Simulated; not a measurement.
Valence configurations of the rutherfordium ion Rf+ (all share [Rn]). Calculated with a radial shooting solver on a logarithmic mesh with Libxc functionals: scalar-relativistic Kohn-Sham, r2SCAN, spin-polarised, spherical densities, finite nucleus; open shells are filled with parallel spins first (spin-orbit coupling, left out, can overturn this in heavy ions); meta-GGA in the generalised Kohn-Sham scheme; Fermi nuclear charge, rms radius 5.95 fm (estimated from 0.836 A^(1/3) + 0.57 fm). Energies are relative to 5f14 6d1 7s2; eigenvalues in eV for spin up.

valence               E (eV)  moment (Bohr magnetons)    e(5f)    e(6d)   e(7p)    e(7s)
5f14 6d1 7s2           0.000                        1  -26.462   -9.670       -  -12.865
5f13 6d2 7s2          18.302                        3  -32.381  -11.436       -  -13.857
5f12 6d3 7s2          39.715                        5  -38.272  -13.083       -  -14.676
5f10 6d5 7s2          91.956                        9  -50.139  -16.123       -  -15.959
5f13 6d3 7s1          18.507                        5  -30.537  -10.838       -  -13.758
5f13 6d1 7s2 7p1      23.422                        3  -36.053  -13.631  -8.250  -15.634
5f14 6d2 7s1           1.603                        3  -24.852   -9.310       -  -12.917
5f12.5 6d3 7s1.5      28.648                        5  -34.381  -11.949       -  -14.253
5f14 6d0.5 7s2 7p0.5   1.737                        1  -28.225  -10.711  -7.167  -13.744
5f14 6d1.5 7s1.5       1.079                        2  -25.683   -9.513       -  -12.936

NIST lists [Rn] 5f14 6d1 7s2 as the ground configuration; this level of theory agrees among the configurations tried. The energies are those of spherical high-spin densities, not of single terms.

Run times: 10 timed runs behind this needed 0.29 to 0.37 s of wall time each (median 0.34 s), on one thread (processor not recorded).
